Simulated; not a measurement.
Cost and result for the atomization energy of CH8GaNSi (`C[N]([SiH3])[GaH2]`) (12 atoms, 11 bonds).

```xyz
12

C     0.943    0.474   -1.030
N    -0.086    0.018   -0.104
Si    0.446   -0.380    1.490
Ga   -1.835   -0.111   -0.650
H     1.718   -0.287   -1.182
H     1.441    1.382   -0.667
H     0.516    0.705   -2.009
H    -0.730   -0.816    2.284
H     1.090    0.791    2.152
H     1.463   -1.472    1.463
H    -2.085    0.302   -2.137
H    -2.883   -0.607    0.391
```

The species carries charge 0 and has multiplicity 1. Correlated methods include outer-core shells of Ga, which these sets cover unevenly. Scalar relativity is left out up to krypton. All single points use the PBE0-D4/def2-TZVP geometry. Program: an electronic-structure code. All runs use 4 threads of an Arm Neoverse V2 on a shared host. Times are those of one run each, without the atoms' runs, and a repeat can differ threefold. Electronic energies, without spin–orbit coupling; frozen cores. CCSD(T)/CBS adds CCSD(T) − MP2 in def2-TZVPP to the MP2 limit, and its time is that of the two runs behind it. T1 = 0.014. With those shells the extrapolation isn't a true limit. HSE06 is the plane-wave form, built on full-range PBE exchange.

CCSD(T)/CBS is a level of theory with its own doubt, some kJ/mol a heavy atom from the limit and from the frozen cores, so smaller differences don't rank the functionals.

```json
{"level": "BLYP-D4/def2-TZVPP", "functions": "264", "atomization (kJ/mol)": "3751.2", "difference from CCSD(T)/CBS": "-41.0", "per bond": "-3.7"}
{"level": "BHLYP-D4/def2-TZVPP", "functions": "264", "atomization (kJ/mol)": "3712.3", "difference from CCSD(T)/CBS": "-79.9", "per bond": "-7.3"}
{"level": "CCSD(T)/CBS(def2)", "functions": "–", "atomization (kJ/mol)": "3792.2", "difference from CCSD(T)/CBS": "0.0", "per bond": "0.0"}
{"level": "HSE06-D4/def2-TZVPP", "functions": "264", "atomization (kJ/mol)": "3751.0", "difference from CCSD(T)/CBS": "-41.2", "per bond": "-3.7"}
{"level": "PBE-D4/def2-TZVPP (with forces)", "functions": "264", "atomization (kJ/mol)": "3782.7", "difference from CCSD(T)/CBS": "-9.5", "per bond": "-0.9"}
{"level": "CCSD(T)/def2-SVP", "functions": "118", "atomization (kJ/mol)": "3567.8", "difference from CCSD(T)/CBS": "-224.4", "per bond": "-20.4"}
{"level": "revPBE-D4/def2-TZVPP", "functions": "264", "atomization (kJ/mol)": "3713.6", "difference from CCSD(T)/CBS": "-78.6", "per bond": "-7.1"}
{"level": "PBE0-D4/def2-TZVPP", "functions": "264", "atomization (kJ/mol)": "3749.4", "difference from CCSD(T)/CBS": "-42.8", "per bond": "-3.9"}
{"level": "CAM-B3LYP-D4/def2-TZVPP", "functions": "264", "atomization (kJ/mol)": "3803.1", "difference from CCSD(T)/CBS": "10.9", "per bond": "1.0"}
{"level": "r2SCANh-D4/def2-TZVPP", "functions": "264", "atomization (kJ/mol)": "3756.9", "difference from CCSD(T)/CBS": "-35.3", "per bond": "-3.2"}
{"level": "CCSD(T)/def2-TZVPP", "functions": "264", "atomization (kJ/mol)": "3704.6", "difference from CCSD(T)/CBS": "-87.6", "per bond": "-8.0"}
{"level": "ωB97M-V/def2-TZVPP (with forces)", "functions": "264", "atomization (kJ/mol)": "3783.2", "difference from CCSD(T)/CBS": "-9.0", "per bond": "-0.8"}
{"level": "MP2/def2-QZVPP", "functions": "513", "atomization (kJ/mol)": "3761.2", "difference from CCSD(T)/CBS": "-31.0", "per bond": "-2.8"}
```

Question: Order the runs by time, with rough figures. (An estimate is asked.)

Answer: the program gave: revPBE-D4/def2-TZVPP 2.3 s; BLYP-D4/def2-TZVPP 2.3 s; PBE-D4/def2-TZVPP (with forces) 2.8 s; PBE0-D4/def2-TZVPP 4.2 s; BHLYP-D4/def2-TZVPP 4.4 s; HSE06-D4/def2-TZVPP 4.5 s; CAM-B3LYP-D4/def2-TZVPP 5.5 s; r2SCANh-D4/def2-TZVPP 6.5 s; CCSD(T)/def2-SVP 8 s; ωB97M-V/def2-TZVPP (with forces) 16 s; MP2/def2-QZVPP 39 s; CCSD(T)/def2-TZVPP 3.5 min; CCSD(T)/CBS(def2) 4.1 min.

The D4 term adds +44.4 kJ/mol with B3LYP and +23.3 kJ/mol with PBE0; it sums over pairs of atoms, weighted by their polarisabilities, and B3LYP, whose exchange is more repulsive, gets the larger term. From PBE to PBE0 (25 % exact exchange), in def2-TZVPP and without D4, the atomization energy moves by −29.1 kJ/mol: exact exchange takes away binding that semilocal exchange gives to molecules. Leaving LDA and LC-ωPBE aside and taking each functional with its dispersion term where it has one, the values, not all of them listed here, spread over 94.6 kJ/mol, from BHLYP-D4 to ωB97X-V. LDA lies +492.1 kJ/mol from PBE without D4, its usual overbinding.

B3LYP here is the variant with VWN-RPA as its local correlation; programs differ in this.
